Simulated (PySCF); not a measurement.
## Computed vibrations of [Ac(H2O)2]3+

[Ac(H2O)2]3+ (singlet). PySCF 2.14.0, RKS PBE, Ac Stuttgart RSC 1997 with ECP60, O def2-SVP, H def2-SVP; non-relativistic Hamiltonian with scalar-relativistic core potentials where named; density fitting; no spin-orbit coupling. Central differences of gradients.

```xyz
7

Ac   -0.2008   -0.0376   -0.0012
O     1.2214    0.1770    1.9714
H     2.1291    0.5862    2.0611
H     1.0254   -0.1166    2.9078
O     1.2307    0.2830   -1.9565
H     2.1238   -0.1175   -2.1609
H     1.0484    0.8266   -2.7762
```

Run from Python with OMP_NUM_THREADS=4. Where DIIS fails, smearing, a level shift and second-order steps follow.
It took 2.6 min on 4 threads of Arm Neoverse V2, with other jobs on the host.

(1) What are the harmonic wavenumbers and infrared intensities?

(2) Is this a minimum?

Results:

(1) Negative numbers are unstable modes, those under 60 cm⁻¹ near the noise; a finer grid moves soft modes by up to 10 cm⁻¹.
```tsv
cm⁻¹	km/mol	symmetry
21	2.2	
61	4.0	
127	0.1	
374	22.2	
379	7.0	
606	63.0	
618	48.4	
656	225.1	
662	512.6	
1625	170.1	
1627	81.0	
3413	871.3	
3426	174.2	
3448	320.0	
3450	526.2
```

(2) Yes, within the noise of the softest modes. Ideal gas at 298.15 K and 1 bar: S = 361.6 J/(mol K), Cp = 87.0 J/(mol K), H − H(0 K) = 19.4 kJ/mol (rigid rotor, harmonic modes, spin degeneracy alone; the modes under 60 cm⁻¹ make these uncertain).
